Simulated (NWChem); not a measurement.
System: C₂H₅Ag; SMILES of its parts C=C.[AgH]

Input file for NWChem:

```
start job
memory heap 200 mb stack 900 mb global 1100 mb
geometry units angstroms
  Ag     0.000000     0.000000     0.561636
  H      0.000000     0.000000     2.201299
  C      0.000000    -0.676149    -1.714776
  C      0.000000     0.676149    -1.714776
  H      0.931831    -1.247630    -1.769591
  H     -0.931831    -1.247630    -1.769591
  H     -0.931831     1.247630    -1.769591
  H      0.931831     1.247630    -1.769591
end
basis spherical
  * library 3-21g
end
dft
  xc b3lyp
  iterations 150
end
driver
  maxiter 120
end
task dft optimize
task dft freq
```

B3LYP is NWChem's, with the RPA form of VWN correlation.

The level has its own optimisation; frequencies are unscaled.

Give the results of this calculation. (B3LYP/3-21G, non-relativistic.) Quantities: r Ag–H (Å); r Ag–C (Å); r C–C (Å); r C–H (Å); highest harmonic frequency (cm⁻¹); lowest (cm⁻¹); zero-point energy (kcal/mol); dipole (D).

The r Ag–H (Å) is 1.712, the r Ag–C (Å) is 2.434 and the r C–C (Å) is 1.352. The r C–H (Å) comes out as 1.086 and the highest harmonic frequency (cm⁻¹) is 3255. The lowest (cm⁻¹) comes out as 184 and the zero-point energy (kcal/mol) is 36.4. The dipole (D) is 5.47.
